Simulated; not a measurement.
Rf III, configuration [Rn] 5f14 7s1 6d1 (not the ground configuration).

All-electron calculation, scalar-relativistic Kohn-Sham, PBEsol, spin-polarised, spherical densities, finite nucleus; open shells are filled with parallel spins first (spin-orbit coupling, left out, can overturn this in heavy ions); Fermi nuclear charge, rms radius 5.95 fm (estimated from 0.836 A^(1/3) + 0.57 fm). Program: a radial shooting solver on a logarithmic mesh with Libxc functionals.

Energy parts (eV):
part                       energy
total                 -1046316.04
kinetic                1308431.30
electron-nucleus      -2718941.55
Hartree                 380073.06
exchange-correlation    -15878.85

Orbitals (lengths in bohr, moments of r in powers of bohr; <r^-3> diverges for s and p1/2; r(max) is where P^2 peaks):
orbital,occ.,eigenvalue (eV),<1/r>,r(max),<r^-3>,<r^2>
1s up,1,-157613.5,156.2,0.006355,-,0.0001812
1s down,1,-157613.5,156.2,0.006355,-,0.0001812
2s up,1,-30986.85,36.91,0.03948,-,0.002661
2s down,1,-30986.82,36.91,0.03948,-,0.002661
2p up,3,-24425.93,28.35,0.03521,81630,0.002577
2p down,3,-24425.91,28.35,0.03521,81630,0.002577
3s up,1,-8132.495,13.39,0.1130,-,0.01714
3s down,1,-8132.487,13.39,0.1130,-,0.01714
3p up,3,-6359.461,11.04,0.1191,20800,0.01950
3p down,3,-6359.454,11.04,0.1191,20800,0.01950
3d up,5,-5106.142,10.07,0.09804,2028,0.01646
3d down,5,-5106.129,10.07,0.09804,2028,0.01646
4s up,1,-2228.061,5.874,0.2503,-,0.07721
4s down,1,-2228.041,5.874,0.2503,-,0.07721
4p up,3,-1652.108,4.962,0.2740,5828,0.09391
4p down,3,-1652.087,4.962,0.2740,5828,0.09391
4d up,5,-1174.521,4.466,0.2764,529.7,0.1013
4d down,5,-1174.497,4.466,0.2764,529.7,0.1013
4f up,7,-704.0809,4.123,0.2349,123.3,0.09407
4f down,7,-704.0600,4.123,0.2349,123.3,0.09407
5s up,1,-540.6400,2.746,0.5050,-,0.3083
5s down,1,-540.6028,2.746,0.5050,-,0.3083
5p up,3,-353.3527,2.304,0.5694,1560,0.4037
5p down,3,-353.3203,2.304,0.5694,1560,0.4037
5d up,5,-186.4220,1.943,0.6318,120.6,0.5376
5d down,5,-186.3823,1.943,0.6318,120.6,0.5374
5f up,7,-34.5640,1.406,0.7419,16.34,1.066
5f down,7,-34.3902,1.412,0.7415,16.45,1.050
6s up,1,-94.3712,1.172,1.046,-,1.455
6s down,1,-94.1057,1.175,1.045,-,1.447
6p up,3,-50.5978,0.8911,1.282,241.5,2.375
6p down,3,-49.9546,0.8987,1.278,246.5,2.333
6d up,1,-17.7680,0.5533,1.850,8.241,5.971
6d down,0,-16.3162,0.5646,1.810,8.785,5.796
7s up,1,-20.2047,0.4422,2.556,-,8.964
7s down,0,-18.4408,0.4424,2.551,-,8.987

The highest occupied level is 6d up at -17.768 eV. The configuration is held as typed, so some empty levels lie below it. Summed over all electrons, <r^2> = 58.57 bohr^2, which gives a Langevin (diamagnetic) susceptibility term of -46.4 x 10^-6 cm^3/mol. The density falls to 0.001 e/bohr^3 at r = 4.08 bohr. The spin density at the nucleus is 690.9 e/bohr^3 (1s 2.1, 2s -0.3, 3s 0.7, 4s 0.2, 5s 0.9, 6s -29.9, 7s 717.2). Spin moment in Bohr magnetons: 2.

Run time: the calculation behind this needed 0.32 s on one thread (processor not recorded).
